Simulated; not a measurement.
Reactions of C3H4SSi (`[SiH3]C#CC=S`).

Computed with an electronic-structure code on PBE0-D4/def2-TZVP structures; ΔE is electronic, products minus reactants. CCSD(T)/CBS adds triple-zeta CCSD(T) − MP2 to the extrapolated MP2 energy (def2 sets, frozen cores). This one scheme is used for every species. Functionals use def2-TZVPP. B3LYP here is the variant with VWN-RPA as its local correlation; programs differ in this. For As, Ga outer-core shells are correlated without core-valence functions, which leaves a few kJ/mol of doubt a bond. Scalar relativity is left out up to krypton. Each species was taken in one conformer, which may not be the lowest.

| reaction | CCSD(T)/CBS(def2) (kJ/mol) |
| --- | --- |
| `[SiH3]C#CC=S` + `CN[SiH2]Cl` → `CN([SiH3])[SiH2]Cl` + `C#CC=S` | -13 |
| `[SiH3]C#CC=S` + H₂ → `C#CC=S` + SiH₄ | ? |
| `[SiH3]C#CC=S` → `C#CC=S` + `[SiH2]` | 275 |
| `[SiH3]C#CC=S` + `[OH][Ga]([OH])[Cl]` → `[OH][Ga]([Cl])[O][SiH3]` + `C#CC=S` | -59 |
| `[SiH3]C#CC=S` → `C#CC1[SiH2]S1` | -37 |
| `[SiH3]C#CC=S` + `BN` → `BN[SiH3]` + `C#CC=S` | 1 |
| `[SiH3]C#CC=S` + `CC[AsH]C` → `C[AsH]C[SiH3]` + `CC#CC=S` | ? |

(1) Fill in the missing values. (Estimate.)

Largest T1 diagnostic: 0.016, for `C#CC=S`.

Results:

(1) The calculation gave: `[SiH3]C#CC=S` + H₂ → `C#CC=S` + SiH₄: +19.3 kJ/mol; `[SiH3]C#CC=S` + `CC[AsH]C` → `C[AsH]C[SiH3]` + `CC#CC=S`: +8.1 kJ/mol.

Wall times of runs on species here (2 to 13 atoms): PBE0-D4/def2-TZVPP single point (15 runs), 0.05 to 6.5 s each; PBE0-D4/def2-TZVP vibrational analysis (14 runs), 0.15 s to 3.7 min each. They ran on 2 to 4 threads of various AMD EPYC, Arm Neoverse and Intel Xeon processors (where recorded). Some hosts were shared, so the times are rough. The program was a development build.
